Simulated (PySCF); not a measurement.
CH7AlO3, neutral, multiplicity 1. Atoms are numbered in the order given.

```xyz
12

Al     0.1735    -0.0466    -0.1725
C      1.5981     1.2362    -0.5425
H      2.2367     0.9055    -1.3797
H      2.2610     1.3857     0.3256
H      1.1912     2.2216    -0.8232
O      0.5009    -1.4892     0.7461
H      1.3414    -1.9426     0.7998
O     -1.2257    -0.1423    -1.2078
H     -1.2446    -0.3023    -2.1502
O     -1.1119     0.4904     1.2431
H     -1.0301    -0.3156     1.7836
H     -1.9059     0.3657     0.6891
```

Geometry: PBE0-D3(BJ)/def2-SVP. The values are those of a single conformer.

Method: TDA-PBE0/def2-SVPD (PySCF).

Vertical excitations. Gas-phase values at a fixed geometry.

Computed excitation energies, oscillator strengths and character:
```csv
state,energy (eV),λ (nm),f,main pairs
S1,6.43,193,0.132,HOMO→LUMO 98 %
S2,6.74,184,0.019,HOMO−1→LUMO 96 %
S3,7.35,169,0.009,"HOMO−2→LUMO 63 %, HOMO→LUMO+1 24 %"
S4,7.41,167,0.035,"HOMO→LUMO+1 67 %, HOMO−2→LUMO 17 %"
S5,7.54,165,0.056,"HOMO−3→LUMO 67 %, HOMO→LUMO+2 14 %"
S6,7.75,160,0.001,"HOMO→LUMO+2 52 %, HOMO−1→LUMO+1 20 %, HOMO−3→LUMO 18 %"
S7,7.86,158,0.016,"HOMO−1→LUMO+1 72 %, HOMO→LUMO+2 20 %"
S8,8.04,154,0.003,"HOMO→LUMO+3 79 %, HOMO−4→LUMO 13 %"
S9,8.11,153,0.006,HOMO−1→LUMO+2 72 %
S10,8.37,148,0.054,"HOMO−4→LUMO 70 %, HOMO→LUMO+3 13 %"
T1,6.12,203,0,HOMO→LUMO 94 %
T2,6.53,190,0,HOMO−1→LUMO 91 %
T3,7.07,175,0,"HOMO−2→LUMO 71 %, HOMO−1→LUMO+2 16 %"
T4,7.17,173,0,HOMO→LUMO+1 87 %
```
Triplets are in the Tamm–Dancoff approximation.
